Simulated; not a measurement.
Reactions of ClGeH₇Si₂, SMILES `[SiH3][GeH]([SiH3])[Cl]`.

Computed with an electronic-structure code on PBE0-D4/def2-TZVP structures; ΔE is electronic, products minus reactants. CCSD(T)/CBS is the MP2 limit (def2-TZVPP, def2-QZVPP) plus CCSD(T) − MP2 in def2-TZVPP, frozen cores. This one scheme is used for every species. DFT in def2-TZVPP. def2 core potentials past Kr. For Ge, I, Mg, Te outer-core shells are correlated without core-valence functions, which leaves a few kJ/mol of doubt a bond. Scalar relativity is left out up to krypton. Each species was taken in one conformer, which may not be the lowest.

```
                                                                                               reaction  CCSD/CBS(def2) (kcal/mol)  MP2/CBS(def2) (kcal/mol)  PBE0-D4 (kcal/mol)
                                      `[SiH3][GeH]([SiH3])[Cl]` + CH₄ → `[CH3][GeH]([SiH3])[Cl]` + SiH₄                        7.2                       6.9                 9.3
                                             `[SiH3][GeH]([SiH3])[Cl]` + H₂ → `[SiH3][GeH2][Cl]` + SiH₄                       -0.4                       1.9                 1.8
            `[SiH3][GeH]([SiH3])[Cl]` + `CCB(C)[SiH3]` → `C[CH2][GeH]([SiH3])[Cl]` + `CB([SiH3])[SiH3]`                        9.9                      10.1                10.6
                     `[SiH3][GeH]([SiH3])[Cl]` + `CN[SiH2]O` → `CN([SiH3])[SiH2]O` + `[SiH3][GeH2][Cl]`                       -7.0                      -7.9                -4.3
                           `[SiH3][GeH]([SiH3])[Cl]` + `OC[TeH]` → `[SiH3]OC[TeH]` + `[SiH3][GeH2][Cl]`                      -15.2                     -15.8               -11.3
`[SiH3][GeH]([SiH3])[Cl]` + `C[CH2][Al]([CH3])[F]` → `[CH3][GeH]([SiH3])[Cl]` + `C[CH2][Al]([F])[SiH3]`                        5.6                       6.5                 5.2
                                                     `[SiH3][GeH]([SiH3])[Cl]` → `[SiH3][GeH2][SiH2]Cl`                       -5.3                      -5.9                -4.8
                `[SiH3][GeH]([SiH3])[Cl]` + `C[SiH](C)I` → `C[SiH]([SiH3])I` + `[CH3][GeH]([SiH3])[Cl]`                        7.0                       7.3                 6.6
                `[SiH3][GeH]([SiH3])[Cl]` + `[OH][Mg][Cl]` → `[OH][GeH]([SiH3])[SiH3]` + `[Cl][Mg][Cl]`                       -3.8                      -2.4                -4.5
```

Question: Give the CCSD(T)/CBS values in the same order. (An estimate is asked.)

Answer: the program gave: 7.4, 0.9, 9.8, -6.9, -14.7, 5.6, -5.4, 6.9, -3.7 kcal/mol.

Largest T1 diagnostic: 0.013, for `CB([SiH3])[SiH3]`.

Wall times of runs on species here (2 to 16 atoms): PBE0-D4/def2-TZVPP single point (21 runs), 0.05 to 14 s each on 2 to 4 threads, plus one NVIDIA H100 GPU for 2 of the runs; MP2/def2-QZVPP single point (16 runs), 5.5 to 46 s each on 2 to 4 threads, plus one NVIDIA H100 GPU for 2 of the runs; PBE0-D4/def2-TZVP relaxation (21 runs), 0.15 s to 3.1 min each on 2 to 4 threads, plus one NVIDIA H100 GPU for 3 of the runs; PBE0-D4/def2-TZVP vibrational analysis (15 runs), 0.15 s to 3.4 min each on 2 to 4 threads, plus one NVIDIA H100 GPU for one of the runs. They ran on various AMD EPYC, Arm Neoverse and Intel Xeon processors (where recorded). Some hosts and some GPUs were shared with other jobs. The program was a development build.
